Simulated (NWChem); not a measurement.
```csv
,SMILES,formula,geometry optimised at
A,[NH3]->[Cu][Cl],CuNH3Cl,PBE-D3(BJ)/def2-SVP
B,[BeH][NH2],BeNH3,PBE0/def2-SVP
C,[SeH][Cd][Br],CdHSeBr,PBE0/def2-SVP
D,[Br][Sr][Br],SrBr2,PBE-D3(BJ)/def2-SVP
```

Rank by dipole moment, lowest first, as NWChem gives it at PBE/def2-TZVP; def2 core potentials past Kr. Flexible species stand in one conformer each, which need not be the lowest.

C (1.34 D), B (1.77 D), D (3.81 D), A (8.69 D)
